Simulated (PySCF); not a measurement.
Isomers of C7H18N2, mass 130.147 u with the commonest isotopes. Method: PBE0/pcSseg-1 in PySCF (dipole) on a GFN2-xTB geometry, gas phase. One conformer each, none proved a minimum here; rigid rotors.

Task: Order these by rotational constant C, smallest first.
A. `[CH3:1][N:2]([CH3:3])[N:4]([CH3:5])[C:6]([CH3:7])([CH3:8])[CH3:9]` with C1–N2–N4–C5 89° (tert-butyl trimethylhydrazine)
B. `[CH3:1][CH2:2][CH2:3][NH:4][N:5]([CH2:6][CH3:7])[CH2:8][CH3:9]` with C1–C2–C3–N4 180°, C2–C3–N4–N5 -64°, C3–N4–N5–C6 -86°, N4–N5–C6–C7 -71°, N4–N5–C8–C9 -160°
C. `[CH3:1][CH2:2][CH2:3][NH:4][NH:5][C:6]([CH3:7])([CH3:8])[CH3:9]` with C1–C2–C3–N4 -74°, C2–C3–N4–N5 -179°, C3–N4–N5–C6 -105°
D. `[CH3:1][CH2:2][CH2:3][N:4]([NH:5][CH3:6])[CH:7]([CH3:8])[CH3:9]` with C1–C2–C3–N4 -178°, C2–C3–N4–N5 -68°, C3–N4–N5–C6 142°, C3–N4–C7–C8 49°
E. `[CH3:1][CH2:2][CH2:3][N:4]([CH2:5][CH3:6])[NH:7][CH2:8][CH3:9]` with C1–C2–C3–N4 180°, C2–C3–N4–C5 161°, C3–N4–C5–C6 60°, C3–N4–N7–C8 147°, N4–N7–C8–C9 -166°

Result: E (695.3 MHz), B (720.7 MHz), C (738.0 MHz), D (820.2 MHz), A (1166 MHz).

Task: Order these by out-of-plane moment Σ m c² = (Ia + Ib − Ic)/2, smallest first.
A. `[CH3:1][CH2:2][CH2:3][NH:4][N:5]([CH2:6][CH3:7])[CH2:8][CH3:9]` with C1–C2–C3–N4 180°, C2–C3–N4–N5 -64°, C3–N4–N5–C6 -86°, N4–N5–C6–C7 -71°, N4–N5–C8–C9 -160°
B. `[CH3:1][N:2]([CH3:3])[N:4]([CH3:5])[C:6]([CH3:7])([CH3:8])[CH3:9]` with C1–N2–N4–C5 89° (tert-butyl trimethylhydrazine)
C. `[CH3:1][CH2:2][CH2:3][N:4]([CH2:5][CH3:6])[NH:7][CH2:8][CH3:9]` with C1–C2–C3–N4 180°, C2–C3–N4–C5 161°, C3–N4–C5–C6 60°, C3–N4–N7–C8 147°, N4–N7–C8–C9 -166°
D. `[CH3:1][CH2:2][CH2:3][NH:4][NH:5][C:6]([CH3:7])([CH3:8])[CH3:9]` with C1–C2–C3–N4 -74°, C2–C3–N4–N5 -179°, C3–N4–N5–C6 -105°
E. `[CH3:1][CH2:2][CH2:3][N:4]([NH:5][CH3:6])[CH:7]([CH3:8])[CH3:9]` with C1–C2–C3–N4 -178°, C2–C3–N4–N5 -68°, C3–N4–N5–C6 142°, C3–N4–C7–C8 49°

Result: C (36.05 u·Å²), A (52.46 u·Å²), D (69.69 u·Å²), E (70.36 u·Å²), B (103.35 u·Å²).

Task: Order these by radius of gyration √(Σ m r²/M), smallest first.
A. `[CH3:1][CH2:2][CH2:3][N:4]([NH:5][CH3:6])[CH:7]([CH3:8])[CH3:9]` with C1–C2–C3–N4 -178°, C2–C3–N4–N5 -68°, C3–N4–N5–C6 142°, C3–N4–C7–C8 49°
B. `[CH3:1][CH2:2][CH2:3][N:4]([CH2:5][CH3:6])[NH:7][CH2:8][CH3:9]` with C1–C2–C3–N4 180°, C2–C3–N4–C5 161°, C3–N4–C5–C6 60°, C3–N4–N7–C8 147°, N4–N7–C8–C9 -166°
C. `[CH3:1][N:2]([CH3:3])[N:4]([CH3:5])[C:6]([CH3:7])([CH3:8])[CH3:9]` with C1–N2–N4–C5 89°

Result: C (2.031 Å), A (2.297 Å), B (2.421 Å).

```
           SMILES  point group  Ia (u·Å²)  Ib (u·Å²)  Ic (u·Å²)      κ  μa (D)  μb (D)  μc (D)
CN(C)N(C)C(C)(C)C           C1     225.51     414.79     433.60  -0.90    0.38    0.76    0.31
      CCCN(CC)NCC           C1     330.21     468.79     726.90  -0.08    0.76    1.08    0.37
    CCCNNC(C)(C)C           C1     167.25     656.88     684.75  -0.97    0.51    1.15    0.05
      CCCNN(CC)CC           C1     222.74     583.41     701.23  -0.81    0.79    0.99    0.26
    CCCN(NC)C(C)C           C1     285.60     471.32     616.20  -0.47    1.32    0.16    0.51
```

Timing: 5 timed runs behind this (PBE0/pcSseg-1 NMR shielding; inputs of 27 atoms) needed 70 s to 3.5 min of wall time each (median 2.4 min), on one thread of Intel Xeon Platinum 8488C (where recorded). Some hosts were shared, so the times are rough.
